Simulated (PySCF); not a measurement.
Labels have come off several samples. The candidates:

A. `[SiH3]N([SiH3])[SiH2]C#CC1CC1`
B. `O=C1C=C(CC=C)[SiH2][SiH2]1`
C. `[SiH2](C(OC)=O)OC(C)=O`

Spectrum 1. $^{1}$H NMR (400 MHz, computed): δ 6.89 (s, 1H), 5.80 (m, 1H), 5.68 (m, 1H), 5.54 (m, 1H), 4.32 (m, 2H), 3.86 (m, 2H), 3.49 (d, 2H). $^{13}$C{$^{1}$H} NMR (computed): δ 236.4 (C), 182.0 (C), 160.3 (CH), 144.8 (CH), 125.7 (CH2), 50.8 (CH2).

Spectrum 2. $^{1}$H NMR (400 MHz, computed): δ 4.92 (s, 2H), 3.98 (s, 3H), 2.21 (s, 3H). $^{13}$C{$^{1}$H} NMR (computed): δ 187.1 (C), 176.5 (C), 52.9 (CH3), 23.7 (CH3).

Spectrum 3. $^{1}$H NMR (400 MHz, computed): δ 5.08 (s, 2H), 4.80 (s, 6H), 1.41 (m, 1H), 0.82 (m, 2H), 0.81 (m, 2H). $^{13}$C{$^{1}$H} NMR (computed): δ 124.3 (C), 78.4 (C), 11.4 (CH2), 3.5 (CH).

PySCF calculation with σ from GIAO-PBE0/pcSseg-1 and GFN2-xTB geometry; non-relativistic Hamiltonian, equivalent nuclei averaged, no solvent, one computed conformer.

Scale: $^{1}$H (31.72 ppm), $^{13}$C (186.93 ppm) against TMS (reference shieldings calculated alike). Where no couplings were computed, multiplicities follow the n + 1 count of equivalent neighbours, and m marks all less simple cases (inequivalent or close neighbours, rings, F or P nearby). Shifts are as computed. Against solution values, carbons near 30 ppm lie about +3 ppm off and those near 130 ppm about +5 ppm. Of 1211 compounds with measured shifts, 218 miss one by over three times the rms of a fit or turn the order of signals round; such compounds aren't used in these exercises.

Question: Which spectrum belongs to which compound?

Answer: 1–B, 2–C, 3–A.

- Spectrum 1 (B): 6 $^{13}$C signals; δC 182.0 is a β carbon of a C=C–C=O unit; δC 160.3 is an α carbon of a C=C–C=O unit.
- Spectrum 2 (C): 4 $^{13}$C signals; δC 52.9 is a methyl carbon bonded to O; δC 23.7 is a methyl carbon α to a carbonyl.
- Spectrum 3 (A): 4 $^{13}$C signals; δC 78.4 is an alkyne carbon; δC 11.4 is a three-membered-ring carbon.

Cost: 3 timed runs behind this (PBE0/pcSseg-1 NMR shielding; inputs of 17 to 22 atoms) needed 2.2 to 3.2 min of wall time each, on one thread of Intel Xeon at 2.5 GHz (where recorded). Some hosts were shared with other jobs, which can slow a run.
